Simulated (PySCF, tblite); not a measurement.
Isomers of C7H14SSi. Computed with GFN2-xTB (tblite): harmonic, unscaled wavenumbers at the GFN2-xTB geometry, gas phase. Errors from tens to a few hundred cm⁻¹ against measured bands are possible. Modes of hydrogen on silicon can be 10 to 20 % off. One conformer each.

Electronic energies: PBE0/pcSseg-1 single points on the GFN2-xTB geometries (PySCF, gas phase).

```csv
SMILES,"electronic energy, lowest = 0 (kJ/mol)"
[SiH3]S[C@@]12CCCC[C@@H]1C2,0.0
CCS[C@@H]1C[Si@H]1C1CC1,161.3
CC[C@@H]1C[C@]12C[C@@H]2S[SiH3],120.7
CC#CCC[SiH2]SCC,88.1
C=C[SiH2]C/C(C)=C/SC,111.9
```

Problem. How do GFN2-xTB zero-point energies change the relative energies?

Solution. 
```tsv
SMILES	ZPE (kJ/mol)	of it from modes above 1550 cm⁻¹	electronic (kJ/mol)	with ZPE, lowest = 0 (kJ/mol)	lowest mode (cm⁻¹)	rings
[SiH3]S[C@@]12CCCC[C@@H]1C2	496.7	239.1	0.0	0.0	31	2
CC#CCC[SiH2]SCC	485.3	256.2	88.1	76.8	21	0
C=C[SiH2]C/C(C)=C/SC	478.4	264.2	111.9	93.6	14	0
CC[C@@H]1C[C@]12C[C@@H]2S[SiH3]	486.8	251.2	120.7	110.8	40	2
CCS[C@@H]1C[Si@H]1C1CC1	495.0	250.8	161.3	159.7	20i	2
```

The zero-point energies span 18.3 kJ/mol, from `C=C[SiH2]C/C(C)=C/SC` to `[SiH3]S[C@@]12CCCC[C@@H]1C2`. Slightly imaginary modes are left out of the zero-point energy: `CCS[C@@H]1C[Si@H]1C1CC1` 20.0i cm⁻¹. The order is unchanged.

Problem. And how do the electronic energies of GFN2-xTB itself compare?

Solution. `[SiH3]S[C@@]12CCCC[C@@H]1C2` 0.0; `CC#CCC[SiH2]SCC` 173.6; `C=C[SiH2]C/C(C)=C/SC` 267.7; `CC[C@@H]1C[C@]12C[C@@H]2S[SiH3]` 122.0; `CCS[C@@H]1C[Si@H]1C1CC1` 321.0 kJ/mol, lowest = 0. Against the energies above, taken from the same isomer `[SiH3]S[C@@]12CCCC[C@@H]1C2`, the largest difference is 159.7 kJ/mol.

Wall times with 23 atoms in the input: PBE0/pcSseg-1 NMR shielding in PySCF (5 runs), 50 s to 2.4 min each. They ran on one thread of various Arm Neoverse and Intel Xeon processors. Each time covers all that its run computed. The hosts were shared with other jobs.
